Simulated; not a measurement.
## Nudged elastic band run: H$_{4}$W$_{4}$CSe$_{8}$

Input:

```yaml
crystal:
  lattice:
    - [6.64, 0.0, 0.0]
    - [-3.32, 5.750409, 0.0]
    - [0.0, 0.0, 14.15]
  atoms:
    - { symbol: W, position: [0.00272202, 0.0095559, 0.16619147] }
    - { symbol: Se, position: [0.33622681, 0.17714149, 0.2816346] }
    - { symbol: Se, position: [0.335848, 0.17581863, 0.05046376] }
    - { symbol: W, position: [0.00276371, 0.50948767, 0.16615941] }
    - { symbol: Se, position: [0.33616837, 0.67524414, 0.28160977] }
    - { symbol: Se, position: [0.33587034, 0.67631642, 0.05041342] }
    - { symbol: W, position: [0.50224838, 0.00921891, 0.16631407] }
    - { symbol: Se, position: [0.83574192, 0.17606008, 0.28189188] }
    - { symbol: Se, position: [0.83564753, 0.17596056, 0.05071246] }
    - { symbol: W, position: [0.50281552, 0.50957823, 0.16574242] }
    - { symbol: Se, position: [0.83591595, 0.67608871, 0.28171814] }
    - { symbol: Se, position: [0.83656263, 0.67646361, 0.05048719] }
    - { symbol: C, position: [0.3249987, 0.89248898, 0.50063597] }
    - { symbol: H, position: [0.16624543, 0.84604198, 0.46018877] }
    - { symbol: H, position: [0.32720512, 0.73336214, 0.51984689] }
    - { symbol: H, position: [0.47779507, 1.00321753, 0.45665883] }
    - { symbol: H, position: [0.3286238, 0.98736713, 0.56473726] }
basis:
  ecutwfc: 420.0
kpoints:
  mp_grid: { grid: [2, 2, 1] }
hamiltonian:
  xc: lda
scf:
  occupations: { method: gaussian, width: 0.05 }
  lower_state_search: "off"
neb:
  images: 3
  f_tol: 0.03
  initial_path: linear
  max_iterations: 80
  final_atoms:
    - { symbol: W, position: [0.00281551, 0.0095782, 0.16574242] }
    - { symbol: Se, position: [0.33591594, 0.17608868, 0.28171814] }
    - { symbol: Se, position: [0.33656262, 0.17646358, 0.05048719] }
    - { symbol: W, position: [0.00224837, 0.50921888, 0.16631407] }
    - { symbol: Se, position: [0.33574191, 0.67606005, 0.28189188] }
    - { symbol: Se, position: [0.33564752, 0.67596053, 0.05071246] }
    - { symbol: W, position: [0.5027637, 0.00948764, 0.16615941] }
    - { symbol: Se, position: [0.83616836, 0.17524411, 0.28160977] }
    - { symbol: Se, position: [0.83587033, 0.17631639, 0.05041342] }
    - { symbol: W, position: [0.50272201, 0.50955587, 0.16619147] }
    - { symbol: Se, position: [0.8362268, 0.67714146, 0.2816346] }
    - { symbol: Se, position: [0.83584799, 0.6758186, 0.05046376] }
    - { symbol: C, position: [0.82499869, 1.39248895, 0.50063597] }
    - { symbol: H, position: [0.66624542, 1.34604195, 0.46018877] }
    - { symbol: H, position: [0.82720511, 1.23336211, 0.51984689] }
    - { symbol: H, position: [0.97779506, 1.5032175, 0.45665883] }
    - { symbol: H, position: [0.82862379, 1.4873671, 0.56473726] }
  order_check: true
```

Run as:

```bash
$ dft run input.yaml --threads 2 --pin off --max-ram 5120MiB --backend cpu --events-out ev --progress --plain --runs-dir out
```

Output, in part (warnings, iteration lines):

```
NEB end point (image 0): max|allowed force component| = 2.786e-2 eV/Å (the criterion of neb.relax_end_points is 1.000e-2)
NEB end point (image 4): max|allowed force component| = 2.787e-2 eV/Å (the criterion of neb.relax_end_points is 1.000e-2)
NEB iter   1: max|band force component| = 1.071e-1 eV/Å  barrier→ = 0.0454 eV  barrier← = 0.0454 eV  CI = image 2  Δτ_max = 0.2000 Å  (51 SCF iters)
NEB iter   2: max|band force component| = 1.505e-1 eV/Å  barrier→ = 0.0260 eV  barrier← = 0.0260 eV  CI = image 2  Δτ_max = 0.0989 Å  (30 SCF iters)
NEB iter   3: max|band force component| = 2.463e-2 eV/Å  barrier→ = 0.0236 eV  barrier← = 0.0236 eV  CI = image 2  Δτ_max = 0.2000 Å  (25 SCF iters)
NEB iter   4: max|band force component| = 3.066e-1 eV/Å  barrier→ = 0.0196 eV  barrier← = 0.0196 eV  CI = image 2  Δτ_max = 0.2000 Å  (8 SCF iters)
NEB iter   5: max|band force component| = 4.991e-2 eV/Å  barrier→ = 0.0144 eV  barrier← = 0.0144 eV  CI = image 2  Δτ_max = 0.1965 Å  (25 SCF iters)
NEB iter   6: max|band force component| = 6.958e-2 eV/Å  barrier→ = 0.0101 eV  barrier← = 0.0101 eV  CI = image 2  Δτ_max = 0.0997 Å  (24 SCF iters)
NEB iter   7: max|band force component| = 6.587e-2 eV/Å  barrier→ = 0.0090 eV  barrier← = 0.0090 eV  CI = image 2  Δτ_max = 0.2000 Å  (23 SCF iters)
NEB iter   8: max|band force component| = 5.948e-1 eV/Å  barrier→ = 0.0081 eV  barrier← = 0.0081 eV  CI = image 3  Δτ_max = 0.1947 Å  (25 SCF iters)
NEB iter   9: max|band force component| = 1.054e0 eV/Å  barrier→ = 0.0082 eV  barrier← = 0.0082 eV  CI = image 1  Δτ_max = 0.2000 Å  (23 SCF iters)
NEB iter  10: max|band force component| = 3.916e-2 eV/Å  barrier→ = 0.0104 eV  barrier← = 0.0104 eV  CI = image 1  Δτ_max = 0.1999 Å  (26 SCF iters)
NEB iter  11: max|band force component| = 5.727e-2 eV/Å  barrier→ = 0.0107 eV  barrier← = 0.0107 eV  CI = image 1  Δτ_max = 0.1003 Å  (24 SCF iters)
NEB iter  12: max|band force component| = 4.860e-2 eV/Å  barrier→ = 0.0100 eV  barrier← = 0.0100 eV  CI = image 1  Δτ_max = 0.0997 Å  (22 SCF iters)
NEB iter  13: max|band force component| = 3.605e-2 eV/Å  barrier→ = 0.0095 eV  barrier← = 0.0095 eV  CI = image 1  Δτ_max = 0.1002 Å  (22 SCF iters)
NEB iter  14: max|band force component| = 1.968e-2 eV/Å  barrier→ = 0.0093 eV  barrier← = 0.0093 eV  CI = image 1  CI's point: of a kind that is not told: the force calls were inconclusive, a negative curvature could not be distinguished from the path's own, the only one lies far off the path, or fixed occupations may fill a level only in part  Δτ_max = 0.0000 Å  (367 SCF iters)
```

It converged. The band force fell under the threshold earlier too, but the program's further tests of the path sent the band on. By the program's own check the climbing image is of a kind that is not told: the force calls were inconclusive, a negative curvature could not be distinguished from the path's own, the only one lies far off the path, or fixed occupations may fill a level only in part (lowest curvatures found: -0.04 and 0.03 eV/Å²). Limits of this set-up: coarse k mesh, slab without dipole correction, no dispersion correction for a molecule that may bind weakly.

Final band:

```csv
image,path coordinate (Å),energy (eV)
0,0.00,0.000
1,2.22,0.009
2,4.07,0.000
3,5.92,0.004
4,7.77,0.000
```

Run time: 7.8 min on 2 threads of Intel(R) Xeon(R) Platinum 8488C (Sapphire Rapids), with other jobs on the host, peak memory 1.6 GiB.
